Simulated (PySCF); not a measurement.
Work out the structure from these simulated measurements.

Formula: C8H8ClF.

- 1H NMR: chemical shifts (computed TMS as zero) by class: 7.15 (1 H), 6.91 (1 H), 6.28 (1 H), 4.43 (1 H), 3.25 (1 H), 2.13 (3 H) ppm [GIAO PBE0/pcSseg-1]
- 13C NMR: chemical shifts (computed TMS as zero) by class: 160.1 (1 C), 150.6 (1 C), 149.5 (1 C), 138.9 (1 C), 115.6 (1 C), 97.3 (1 C), 56.2 (1 C), 16.6 (1 C) ppm [GIAO PBE0/pcSseg-1]
- Dipole: 2.72 D [PBE0/pcSseg-1]
- NMR, other nuclei: isotropic shieldings of nuclei other than C and H, by class: 393 (1 F), 811 (1 Cl) ppm [GIAO PBE0/pcSseg-1]
- Rotational structure: rotational constants A, B, C: 1.465, 1.230, 1.067 GHz [GFN2-xTB]

Gas-phase values; electronic properties from PySCF, density fitting. Levels stand in brackets. Isolated species at its GFN2-xTB geometry, gas phase. NMR classes are plain means over equivalent atoms (diastereotopic ones count apart unless rotation or inversion swaps them), as if these changed places fast.

**Question.** Propose a structure and show how it fits.

**Answer.** Numbering: `[CH3:1][C:2]1=[CH:3][C@@H:4]2[CH:5]=[CH:6][C@@:7]1([F:8])[C@@H:9]2[Cl:10]`. Its formula, C8H8ClF, gives 4 degrees of unsaturation: 2 rings and 2 π bonds in the structure found. 8 carbons fall into 8 classes; from least to most shielded: fully substituted alkene carbon [C2] (160.1 ppm), alkene CH carbon [C6] (150.6 ppm), alkene CH carbon [C5] (149.5 ppm), alkene CH carbon [C3] (138.9 ppm), sp3 C–F carbon [C7] (115.6 ppm), sp3 C–Cl carbon [C9] (97.3 ppm), sp3 carbon at a ring junction [C4] (56.2 ppm), allylic carbon [C1] (16.6 ppm). Hydrogen classes from least to most shielded: 1 H on an alkene CH carbon, C6 (7.15 ppm), 1 H on an alkene CH carbon, C5 (6.91 ppm), 1 H on an alkene CH carbon, C3 (6.28 ppm), 1 H on an sp3 C–Cl carbon, C9 (4.43 ppm), 1 H on an sp3 carbon at a ring junction, C4 (3.25 ppm), 3 H on an allylic carbon, C1 (2.13 ppm). The other shieldings belong to: 393 ppm, alkyl fluorine [F8]; 811 ppm, alkyl chlorine [Cl10]. The optimised geometry has point group C1 and is an asymmetric top. Structure: `CC1=C[C@@H]2C=C[C@@]1(F)[C@@H]2Cl`. The assignments are read from this structure; whether some other isomer fits the data as well wasn't checked. The mirror image fits equally.

The PBE0/pcSseg-1 NMR shielding run behind this (18 atoms in its input) took 72 s on one thread (processor not recorded).
